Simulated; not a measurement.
Polarisability of neutral francium, [Rn] 7s1, at imaginary frequency. All-electron calculation, scalar-relativistic Kohn-Sham, PBE, spin-polarised, spherical densities, finite nucleus; open shells are filled with parallel spins first (spin-orbit coupling, left out, can overturn this in heavy ions); Fermi nuclear charge, rms radius 5.6951 fm. Program: a radial shooting solver on a logarithmic mesh with Libxc functionals. Response by self-consistent Sternheimer equations with the Hartree and adiabatic LDA kernel, the relativistic mass of each level held fixed and spin-orbit coupling left out.

w (hartree)  alpha1(iw) (bohr^3)  alpha2(iw) (bohr^5)
0.00266                    326.5                11430
0.0143                     310.2                10970
0.0360                     244.2                 8988
0.0697                     149.5                 5760
0.118                      82.41                 3126
0.186                      47.82                 1625
0.280                      30.49                858.0
0.413                      20.56                465.3
0.605                      13.78                255.2
0.892                      8.754                137.1
1.35                       5.160                69.22
2.12                       2.793                31.44
3.59                       1.329                12.13
6.94                      0.4866                3.566
17.5                      0.1109               0.6043

Static values: alpha1 = 327.1 bohr^3 (48.47 angstrom^3; uncoupled 386.2), alpha2 = 11450 bohr^5, alpha3 = 412800 bohr^7. C6 = 5434, C8 = 971000, triple-dipole C9 = 1251000 atomic units. One-pole (London) frequency 4 C6 / (3 alpha1^2) = 0.068 hartree, against 0.086 for minus the highest occupied eigenvalue. Recommended static value: 317.8 bohr^3 (Schwerdtfeger and Nagle, 2023 table).

Timing: the run behind this needed 1.7 s of wall time on one thread (processor not recorded).
